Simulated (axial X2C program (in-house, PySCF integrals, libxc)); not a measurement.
# Outer orbitals of DbB⁺ at 2.092 Å, HF

Calculated with an in-house relativistic program for diatomic molecules. Spin-free means the one-electron spin-free X2C Hamiltonian; two-component (2c) means X2C with spin–orbit coupling and atomic mean-field two-electron Coulomb and Gaunt terms, so the difference of the two also holds small scalar two-electron terms. Basis: Db dyall-cv3z [15s16p12d9f4g], B dyall-v3z [7s6p2d1f] (cores contracted in-house); Gaussian nuclei, density fitting, unrestricted open shells. Masses: Db 268 u (mass number), B 11.009 u.

The distance is close to the 2c PBE0 minimum; the highest filled and lowest empty levels are listed.

Spin-free orbitals, state M_S = 3/2, Λ = 0 (beyond evenly filled blocks: σα, π+α, π-α) (Löwdin shares):

```
symmetry  occupied  ε (eV)             atomic character
      σα       yes  -23.05  52% B s, 18% Db d, 15% Db s
      σβ       yes  -18.89  44% B s, 19% Db s, 17% Db d
      σα       yes  -16.12    65% B p, 11% Db s, 9% B s
     π+α       yes  -15.04    62% Db d, 30% B p, 3% B d
     π-α       yes  -15.04    62% Db d, 30% B p, 3% B d
      σα       yes  -14.47   44% Db d, 42% Db s, 7% B p
      σβ       yes  -13.80  50% Db s, 30% Db d, 8% Db p
     δ-α        no   -4.92                     98% Db d
     δ+α        no   -4.92                     98% Db d
     π+α        no   -4.69  52% Db p, 23% B p, 21% Db d
     π-α        no   -4.69  52% Db p, 23% B p, 21% Db d
```

The lowest two-component determinant found has another configuration (Ω = 1/2 (⟨Sz⟩ = 2.46, ⟨Lz⟩ = -1.96 at HF)), so the levels differ by more than spin–orbit coupling. Its spinors:

| ω | occupied | ε (eV) | atomic character | λ mixture |
| --- | --- | --- | --- | --- |
| 1/2 | yes | -22.68 | 52% B s, 16% Db d, 16% Db s | 99% σ, 1% π |
| -1/2 | yes | -18.07 | 43% B s, 18% Db d, 17% Db s | 98% σ, 2% π |
| 1/2 | yes | -15.84 | 58% B p, 23% Db s, 8% B s | 100% σ |
| -3/2 | yes | -15.29 | 99% Db d | 98% δ, 2% π |
| 1/2 | yes | -14.97 | 49% Db d, 30% Db s, 14% B p | 98% σ, 2% π |
| -1/2 | yes | -14.89 | 62% Db d, 28% B p, 4% Db p | 98% π, 2% σ |
| 3/2 | yes | -14.24 | 55% Db d, 37% B p, 2% B d | 100% π |
| -1/2 | no | -5.80 | 50% Db p, 29% Db s, 10% Db d | 58% σ, 42% π |
| -1/2 | no | -5.29 | 43% Db p, 21% Db s, 17% B p | 54% π, 46% σ |
| 1/2 | no | -4.68 | 58% Db p, 23% Db d, 10% B p | 85% σ, 15% π |
| 5/2 | no | -4.33 | 98% Db d | 100% δ |

Q: How does the gap between the highest filled and lowest empty level change from the spin-free to the 2c table?

A: From 8.88 to 8.44 eV at HF, a change of -0.44 eV.

Mulliken charges and populations of the two-component result (they depend on the basis, above all on diffuse functions):

Db 0.76 e (s 13.07 p 30.17 d 32.97 f 28.02), B 0.24 e (s 3.37 p 1.34 d 0.04). ⟨Lz⟩ = -1.96 ħ and ⟨Sz⟩ = 2.46 ħ (1.74 and 0.72 on the two atoms), which add up to Ω.

One determinant describes the state; a PBE0 search over occupations chose it and may have missed a lower one. PBE0 can misorder states that lie within some tenths of an eV, so this need not be the ground state of the molecule. The nearest other spin-free determinant of the search, M_S = 5/2, Λ = 2, lies 0.28 eV up at the distance of the search. With several unpaired electrons one determinant need not be a pure state.

Timing: 3 timed runs behind this (inputs of 2 atoms) took 5.1 s to 1.9 min of wall time each, on one thread of Arm Neoverse V1. The hosts were shared with other jobs, which can slow a run.
